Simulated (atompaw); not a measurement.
## Plane-wave convergence, PAW (atompaw) potential for Si (Z = 14)

Si (Z = 14), PAW, made with atompaw 4.2.0.5 (LDA (PW92), non-relativistic). Core [Ne], reference 3s1 3p3. Waves: 3s (bound): rc 2.00 bohr; 3s channel at 0.2 Ry: rc 2.00 bohr; 3p (bound): rc 1.55 bohr; 3p channel at -0.05 Ry: rc 2.00 bohr. Local part: bessel scheme, radius 1.50 bohr. Core correction: smooth core density matched at 1.35 bohr. Augmentation charge: sinc compensation charge, radius 1.75 bohr; PAW radius 2.00 bohr; waves and projectors: custom polynom vanderbiltortho.

The pseudo-atom Hamiltonian at the reference potential is diagonalised in spherical Bessel functions j_l(qr) that vanish at 20 bohr, with q² up to the cutoff. All-electron valence levels (Ry): 3s -0.8510, 3p -0.3486.

How do the lowest levels (Ry) of each channel move with the cutoff, and are there ghosts?

```tsv
cutoff (Ry)	s #1	s #2	p #1	d #1	f #1	f #2	Σ f·Δε (mRy)
8	-0.8468	-0.0320	-0.3478	0.0551	0.1109	0.2350	6.7
10	-0.8491	-0.0322	-0.3482	0.0551	0.1109	0.2350	3.2
12	-0.8504	-0.0323	-0.3482	0.0550	0.1109	0.2350	1.8
15	-0.8508	-0.0323	-0.3482	0.0550	0.1109	0.2350	1.3
18	-0.8509	-0.0323	-0.3483	0.0550	0.1109	0.2350	1.1
21	-0.8509	-0.0323	-0.3483	0.0550	0.1109	0.2350	1.0
25	-0.8509	-0.0323	-0.3484	0.0550	0.1109	0.2350	0.6
30	-0.8510	-0.0323	-0.3486	0.0550	0.1109	0.2350	0.2
400	-0.8510	-0.0323	-0.3486	0.0550	0.1109	0.2350	0.0
```

Result: no extra level below or beside the all-electron valence levels (s, p, d, f tested); 10 mRy is reached at 8 Ry and 1 mRy at 21 Ry.

Timing: the atompaw run behind this needed 0.36 s of wall time on one thread (processor not recorded).
